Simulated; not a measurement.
(Me2Al-mu-H)2 (C4H14Al2). Charge 0, multiplicity 1. Geometry PBE0-D4/def2-SVP, basis def2-TZVP.

```xyz
20

Al   -0.039    0.536    1.193
Al    0.040   -0.536   -1.193
C    -0.400   -0.683    2.679
C     0.267    2.466    1.285
C    -0.266   -2.466   -1.285
C     0.399    0.684   -2.679
H    -1.140    0.187   -0.122
H     1.140   -0.188    0.123
H     0.426   -0.679    3.410
H    -1.313   -0.389    3.224
H    -0.538   -1.723    2.343
H    -0.597    2.987    1.730
H     1.143    2.702    1.913
H     0.445    2.909    0.292
H    -0.452   -2.908   -0.292
H    -1.137   -2.703   -1.920
H     0.602   -2.988   -1.722
H     0.538    1.723   -2.342
H     1.310    0.389   -3.227
H    -0.428    0.680   -3.408
```

```tsv
run	HOMO (eV)	LUMO (eV)
A	-6.37	-0.55
B	-6.78	-0.34
C	-7.69	0.12
D	-6.69	-0.31
E	-6.43	-0.67
F	-8.88	0.99
```

**Question.** The runs used B97M-V, BHLYP, PBE, PBE0, r2SCAN, revPBE. Estimate which is which.

**Answer.** A revPBE (0 % exact exchange); B B97M-V (0 % exact exchange); C PBE0 (25 % exact exchange); D r2SCAN (0 % exact exchange); E PBE (0 % exact exchange); F BHLYP (50 % exact exchange). Exact exchange lowers occupied and raises empty levels; among semilocal functionals meta-GGAs tend to open the gap a little, and such runs are hard to tell apart. The gap grows from 5.76 eV (PBE) to 9.87 eV (BHLYP).

Timing: 6 timed runs behind this (inputs of 20 atoms) took 3.2 to 14 s of wall time each (median 6 s), on 4 threads of Arm Neoverse V2. Of these: PBE0-D4/def2-TZVP single point, 6.5 s; B97M-V/def2-TZVP single point, 14 s. The times give a sense of scale, and aren't a controlled comparison. The hosts were shared, and the program was a development build.
